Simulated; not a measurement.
Reactions of `O[SiH2]C[SiH](O)F`.

Gas-phase electronic energies from the program, PBE0-D4/def2-TZVP geometries. CCSD(T)/CBS is the MP2 limit (def2-TZVPP, def2-QZVPP) plus CCSD(T) − MP2 in def2-TZVPP, frozen cores. This one scheme is used for every species. def2 core potentials past Kr. For Ge, Te outer-core shells are correlated without core-valence functions, which leaves a few kJ/mol of doubt a bond. Scalar relativity is left out up to krypton. Each species was taken in one conformer, which may not be the lowest.

| reaction | MP2/CBS(def2) (eV) |
| --- | --- |
| `O[SiH2]C[SiH](O)F` + `OCC=S` → `O[SiH](O)C[SiH](O)F` + `CC=S` | -2.20 |
| `O[SiH2]C[SiH](O)F` + `OCF` → `O[SiH2]OCF` + `C[SiH](O)F` | -0.83 |
| `O[SiH2]C[SiH](O)F` + HCl → `O[SiH](F)CCl` + `O[SiH3]` | 1.12 |
| `O[SiH2]C[SiH](O)F` + `[SiH3][GeH2][SH]` → `O[SiH2][GeH2][SH]` + `O[SiH](F)C[SiH3]` | 0.34 |
| `O[SiH2]C[SiH](O)F` + `C[SiH2]N` → `C[SiH2]N[SiH2]O` + `C[SiH](O)F` | -0.57 |
| `O[SiH2]C[SiH](O)F` + H₂Te → `O[SiH2][TeH]` + `C[SiH](O)F` | -0.49 |
| `O[SiH2]C[SiH](O)F` + `O[Si](O)(O)S` → `O[SiH2]S[Si](O)(O)O` + `C[SiH](O)F` | -0.62 |
| `O[SiH2]C[SiH](O)F` + `OB(F)F` → `O[SiH2]B(F)F` + `OC[SiH](O)F` | 3.26 |
| `O[SiH2]C[SiH](O)F` + `C[SiH](O)F` → `O[Si@H](F)C[Si@H](O)F` + `C[SiH2]O` | 0.02 |
| `O[SiH2]C[SiH](O)F` + H₂O → `OC[SiH2]O` + `O[SiH2]F` | 1.68 |

(1) Give the CCSD(T)/CBS values in the same order. (Best estimate.)

Largest T1 diagnostic: 0.016, for `CC=S`.

Answers

(1) Computed: -2.13, -0.82, 1.09, 0.34, -0.57, -0.41, -0.58, 3.12, 0.02, 1.60 eV.

Wall times of runs on species here (2 to 14 atoms): PBE0-D4/def2-TZVPP single point (27 runs), 0.2 to 7 s each on 2 to 4 threads, plus one NVIDIA H100 GPU for 5 of the runs; PBE0-D4/def2-TZVP vibrational analysis (19 runs), 0.8 s to 3.1 min each on 2 to 4 threads. They ran on various AMD EPYC, Arm Neoverse and Intel Xeon processors (where recorded). Some hosts and some GPUs were shared, and the program was a development build.
